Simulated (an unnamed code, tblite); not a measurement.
Forces on SiHMe2Cl (C2H7ClSi) at its r2SCAN-D4/def2-SVP geometry. Total charge 0; singlet.

The xTB rows come from tblite.

GFN1-xTB (tblite), largest force 2.06 eV/Å:

```xyz
11
positions Å, forces eV/Å
Si   -0.077   -0.677   -0.098   -0.917   -1.845    0.126
H     0.751   -1.717   -0.776   -0.345    0.438    0.282
C    -0.633    0.621   -1.320    0.031    0.232   -0.279
H    -1.225    0.174   -2.133    0.079    0.306    0.044
H     0.238    1.128   -1.768   -0.374    0.056   -0.051
H    -1.257    1.382   -0.823    0.084   -0.014   -0.302
C     0.848    0.066    1.344    0.287    0.141    0.177
H     1.139   -0.708    2.071    0.052    0.314    0.012
H     0.224    0.808    1.866    0.293   -0.086    0.068
H     1.765    0.571    0.995   -0.147   -0.036    0.351
Cl   -1.773   -1.650    0.643    0.957    0.495   -0.428
```

GFN2-xTB (tblite), largest force 1.43 eV/Å:

```
Si -0.394 -1.368 -0.066
H -0.250 0.254 0.192
C -0.211 0.639 -0.582
H 0.245 0.295 0.317
H -0.502 -0.177 0.157
H 0.243 -0.253 -0.328
C 0.474 0.387 0.647
H -0.089 0.416 -0.258
H 0.362 -0.287 -0.125
H -0.425 -0.215 0.286
Cl 0.547 0.308 -0.240
```

PBE-D4/def2-TZVP (unnamed code), largest force 0.14 eV/Å:

```
Si -0.097 0.001 0.054
H 0.013 -0.050 -0.018
C -0.064 0.079 -0.101
H 0.043 0.024 0.051
H -0.043 -0.034 0.033
H 0.040 -0.048 -0.028
C 0.064 0.032 0.124
H -0.018 0.045 -0.050
H 0.037 -0.044 -0.035
H -0.054 -0.031 0.010
Cl 0.080 0.026 -0.038
```

Wall-clock with 11 atoms in the input: PBE-D4/def2-TZVP single point in the unnamed code, 1.4 s on 4 threads, on Arm Neoverse V2. Time covers all that its run computed. The hosts were shared with other jobs. The unnamed code was a development build.
